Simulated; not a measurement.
Results of a calculation; reference values are marked as such.
Species: the astatine ion At27+. Configuration: [Kr] 4d10 4f12 (the NIST ground configuration).

Level of theory: scalar-relativistic Kohn-Sham, PBEsol, spin-polarised, spherical densities, finite nucleus; open shells are filled with parallel spins first (spin-orbit coupling, left out, can overturn this in heavy ions); Fermi nuclear charge, rms radius 5.5391 fm (a radial shooting solver on a logarithmic mesh with Libxc functionals).

Energy parts (eV):
| part | energy |
|---|---|
| total | -612989.38 |
| kinetic | 700774.21 |
| electron-nucleus | -1489782.02 |
| Hartree | 186231.47 |
| exchange-correlation | -10213.03 |

Orbitals (lengths in bohr, moments of r in powers of bohr; <r^-3> diverges for s and p1/2; r(max) is where P^2 peaks; r(90%) holds 90 % of the orbital's charge):
\begin{tabular}{lrrrrrr}
orbital & occ. & eigenvalue (eV) & <r> & r(90%) & r(max) & <r^-3> \\ \hline
1s down & 1 & -96622.48 & 0.01529 & 0.0281 & 0.009306 & - \\
1s up & 1 & -96622.48 & 0.01529 & 0.0281 & 0.009306 & - \\
2s up & 1 & -18161.24 & 0.06431 & 0.100 & 0.05434 & - \\
2s down & 1 & -18161.14 & 0.06431 & 0.100 & 0.05434 & - \\
2p up & 3 & -15573.43 & 0.05881 & 0.0961 & 0.04555 & 34180 \\
2p down & 3 & -15573.35 & 0.05881 & 0.0960 & 0.04555 & 34180 \\
3s up & 1 & -5010.996 & 0.1658 & 0.243 & 0.1532 & - \\
3s down & 1 & -5008.836 & 0.1657 & 0.243 & 0.1532 & - \\
3p up & 3 & -4275.834 & 0.1682 & 0.252 & 0.1540 & 8065 \\
3p down & 3 & -4273.608 & 0.1682 & 0.251 & 0.1540 & 8071 \\
3d up & 5 & -3560.232 & 0.1525 & 0.236 & 0.1255 & 957.0 \\
3d down & 5 & -3558.508 & 0.1524 & 0.236 & 0.1255 & 957.8 \\
4s up & 1 & -1739.177 & 0.3583 & 0.512 & 0.3411 & - \\
4s down & 1 & -1735.917 & 0.3584 & 0.512 & 0.3412 & - \\
4p up & 3 & -1493.553 & 0.3805 & 0.548 & 0.3600 & 2117 \\
4p down & 3 & -1490.463 & 0.3806 & 0.548 & 0.3601 & 2113 \\
4d up & 5 & -1221.380 & 0.3923 & 0.578 & 0.3624 & 230.0 \\
4d down & 5 & -1218.338 & 0.3925 & 0.578 & 0.3625 & 229.5 \\
4f up & 7 & -926.3520 & 0.3855 & 0.592 & 0.3159 & 51.38 \\
4f down & 5 & -923.0080 & 0.3860 & 0.593 & 0.3162 & 51.29 \\
\end{tabular}

The highest occupied level is 4f down at -923.01 eV. Summed over all electrons, <r^2> = 5.677 bohr^2, which gives a Langevin (diamagnetic) susceptibility term of -4.5 x 10^-6 cm^3/mol. The density falls to 0.001 e/bohr^3 at r = 1.24 bohr. The electron density at the nucleus is 3.796e+06 e/bohr^3 (large components only). The spin density at the nucleus is -21.02 e/bohr^3 (1s 0.05, 2s -4.38, 3s -35.83, 4s 19.13). For comparison, the ionisation energy in NIST's Atomic Spectra Database is 920 eV (theoretical). In exact Kohn-Sham theory the highest level is minus the ionisation energy, but local and semilocal functionals leave it too shallow, through self-interaction and a potential that decays too fast; potentials with the right tail come closer. Spin moment in Bohr magnetons: 2.

The calculation behind this took 0.25 s (wall time) on one thread (processor not recorded).
